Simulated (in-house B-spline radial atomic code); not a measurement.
**Removing one electron from Hs46+**

Closed shell [Kr] 4d10 4f14 5s2. Computed with a B-spline radial code for spherical atoms: Koopmans values of Dirac-Hartree-Fock plus a diagonal self-energy, in second order or with its direct term screened (direct RPA, with the hole-particle interaction, or full time-dependent Hartree-Fock), linearised in energy; no-pair Dirac-Coulomb Hamiltonian, finite nucleus. Shifts add to the Koopmans value (the ΔSCF shift is orbital relaxation alone); the final value takes TDHF screening with Breit and QED.

The configuration is carried over from the isoelectronic series.

Command:
```bash
python run_mb.py task.json out
```
Settings (nuclear radius in fm, box in bohr, cutoff in hartree):
```
basis_form          2
Z                   108
core_configuration  [Kr] 4d10 4f14 5s2
rms_radius          5.96664
mass_number         269
speed_of_light      137.036
box_radius          2.681
lmax                7
intervals           56
virtual_cutoff      46656.0
```

Run time, properties included: 78 s on 1 thread of Arm Neoverse V2, on a shared host.

Energies in eV:

| subshell | Koopmans | ΔSCF shift | second order | direct RPA | hole-particle | TDHF | Breit + QED | final |
| --- | --- | --- | --- | --- | --- | --- | --- | --- |
| 5s1/2 | 2165.25 | -0.597 | ? | ? | ? | ? | ? | ? |

(1) What does the self-energy do to 5s1/2?

Results:

(1) It shifts the removal energy by 3.414 eV in second order, 2.790 with direct RPA, 2.967 with the hole-particle term and 3.024 with TDHF screening (quasi-particle weight 0.996); Breit and QED add -4.757 eV. The final value is 2163.52 eV.
